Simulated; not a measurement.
All-electron atom: Rg0.5+ in [Hg] 5f14 6p(up 3, down 2.5) 6d10 7s1 (fractional occupations, a model configuration). Calculated with a radial shooting solver on a logarithmic mesh with Libxc functionals: non-relativistic Kohn-Sham, PBEsol, spin-polarised, spherical densities, point nucleus; open shells are filled with parallel spins first (spin-orbit coupling, left out, can overturn this in heavy ions); relativity is left out, which matters for an element this heavy.

Unscreened Slater integrals over Kohn-Sham orbitals (eV). They are taken over the spin-up orbitals.

\begin{tabular}{lr}
integral & value \\ \hline
F0(7s,7s) & 7.3996 \\
F0(7s,6d) & 8.9449 \\
G2(7s,6d) & 1.5493 \\
F0(7s,6p) & 9.2550 \\
G1(7s,6p) & 0.50044 \\
F0(7s,6s) & 9.3215 \\
G0(7s,6s) & 0.31018 \\
F0(6d,6d) & 14.238 \\
F2(6d,6d) & 7.5086 \\
F4(6d,6d) & 5.0117 \\
F0(6d,6p) & 16.056 \\
F2(6d,6p) & 8.1793 \\
G1(6d,6p) & 9.8558 \\
G3(6d,6p) & 6.1706 \\
F0(6d,6s) & 16.489 \\
G2(6d,6s) & 7.0327 \\
F0(6p,6p) & 18.912 \\
F2(6p,6p) & 10.381 \\
F0(6p,6s) & 19.683 \\
G1(6p,6s) & 13.696 \\
F0(6s,6s) & 20.583 \\
\end{tabular}

Derived for the open shells (J is the average intra-shell exchange parameter used in DFT+U). 6p: J = F2/5 = 2.076 eV.

Run time: the calculation behind this took 0.29 s of wall time on one thread (processor not recorded).
